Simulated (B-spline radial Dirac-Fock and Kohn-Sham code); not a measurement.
# Core and valence levels of Ra⁷⁺

System: radium as Ra⁷⁺, [Xe] 4f14 5d10 6s2 6p1; nuclear rms radius 5.7211 fm (A = 226).

The run's input, task.json:

```json
{"items": [{
  "Z": 88,
  "q": 7,
  "cfg": [[1, 0, 2], [2, 0, 2], [2, 1, 6], [3, 0, 2], [3, 1, 6], [3, 2, 10], [4, 0, 2], [4, 1, 6], [4, 2, 10], [4, 3, 14], [5, 0, 2], [5, 1, 6], [5, 2, 10], [6, 0, 2], [6, 1, 1]],
  "A": 226,
  "rrms": 5.7211,
  "do": ["binding"]
}]}
```

Command: `python xray_run.py task.json out`

Method: ΔSCF Dirac-Fock with Breit, self-energy and vacuum polarisation, finite nucleus, configuration average. Computed with a B-spline atomic structure program. The model has no electron correlation. Energies are counted from the vacuum level.

All terms are in eV, carry their sign (relaxation lowers the binding energy) and add up to the binding energy; ⟨r⟩ is the mean radius of the orbital in the initial state.

```tsv
subshell	−ε (Koopmans)	relaxation	Gaunt	retardation	QED	binding energy	⟨r⟩ (bohr)
K	104730.2	-97.27	-454.66	43.50	-218.72	104003.1	0.015
L1	19473.6	-56.98	-53.86	4.09	-35.15	19331.7	0.060
L2	18724.0	-62.48	-91.42	9.06	-2.02	18577.1	0.049
L3	15644.6	-57.22	-59.23	13.74	-4.34	15537.6	0.059
M1	4970.5	-30.64	-10.35	0.76	-8.26	4922.0	0.157
M2	4631.7	-32.12	-17.78	1.47	-0.70	4582.5	0.148
M3	3922.8	-29.23	-11.06	2.72	-1.13	3884.1	0.165
M4	3382.3	-32.74	-7.89	0.75	0.61	3343.0	0.143
M5	3236.5	-31.77	-5.47	0.82	0.24	3200.3	0.148
N1	1323.7	-12.12	-2.26	0.16	-2.14	1307.3	0.343
N2	1172.1	-12.23	-4.00	0.32	-0.12	1156.1	0.343
N3	989.3	-10.71	-2.22	0.63	-0.24	976.8	0.377
N4	745.1	-10.85	-1.18	0.09	0.18	733.3	0.377
N5	710.8	-10.39	-0.63	0.11	0.10	700.0	0.387
N6	389.6	-10.92	0.18	-0.09	0.16	378.9	0.384
N7	381.2	-10.68	0.43	-0.08	0.13	371.0	0.389
O1	351.5	-2.98	-0.44	0.03	-0.48	347.6	0.736
O2	292.5	-2.80	-0.76	0.05	0.00	289.0	0.773
O3	252.3	-2.26	-0.37	0.12	-0.03	249.8	0.848
O4	163.2	-1.81	-0.10	0.00	0.05	161.3	0.961
O5	157.3	-1.66	-0.01	0.01	0.04	155.7	0.990
P1	112.4	-0.35	-0.09	0.00	-0.11	111.8	1.571
P2,3	91.20	-0.20	-0.11	0.02	0.00	90.91	1.854
```

For the deepest level, K (1s), the Breit terms make up -0.395 % of the binding energy, QED -0.210 % and orbital relaxation -0.094 %.

Spin-orbit splittings: 2p 3039.5 eV, 3p 698.4 eV, 3d 142.7 eV, 4p 179.3 eV, 4d 33.30 eV, 4f 7.96 eV, 5p 39.24 eV, 5d 5.67 eV.

Going to the tabulated ground configuration of the next ion removes an electron from P2,3 (6p), computed at 90.91 eV. NIST lists 97 ± 2.1 eV as the ionisation energy of this species (theoretical), +6.09 eV from the computed value. Where a p, d or f shell is open in either ion the computed value averages over both j values and all terms, while the table refers to the lowest levels; that difference holds spin-orbit splitting (largest in heavy or highly charged ions), term energies where several electrons share open shells, and correlation, and it can reach 10 % or more.
